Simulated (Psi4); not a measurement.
**Nuclear repulsion and electron count by hand**

System: Cl3Si (SMILES Cl[Si](Cl)Cl), doublet, at a GFN2-xTB geometry. Level: SVWN/cc-pVDZ (Psi4). Sums are taken with unrounded values, so a last digit can differ.

Coordinates (Å):

```
atom         x         y         z
----  --------  --------  --------
Si1    0.30535   0.30108   0.30322
Cl2   -0.85135  -0.87589   1.47732
Cl3    1.47133  -0.85554  -0.88186
Cl4   -0.87145   1.48348  -0.84517
```

Q: Work out the nuclear repulsion energy and the numbers of alpha and beta electrons.

A: In atomic units each pair adds Z_i Z_j / r_ij, with r in bohr (1 bohr = 0.529177 Å).
| pair | r (Å) | r (bohr) | Z_i Z_j | term (Eh) |
|---|---|---|---|---|
| Si1-Cl2 | 2.0253 | 3.8272 | 238 | 62.1863 |
| Si1-Cl3 | 2.0253 | 3.8272 | 238 | 62.1863 |
| Si1-Cl4 | 2.0253 | 3.8272 | 238 | 62.1863 |
| Cl2-Cl3 | 3.3107 | 6.2564 | 289 | 46.1927 |
| Cl2-Cl4 | 3.3107 | 6.2564 | 289 | 46.1927 |
| Cl3-Cl4 | 3.3107 | 6.2564 | 289 | 46.1927 |
The sum is 325.1371 Eh; Psi4 gives 325.1371 Eh. The atomic numbers add up to 65, so at charge +0 there are 65 electrons; multiplicity 2 means 1 unpaired, so 33 alpha and 32 beta.
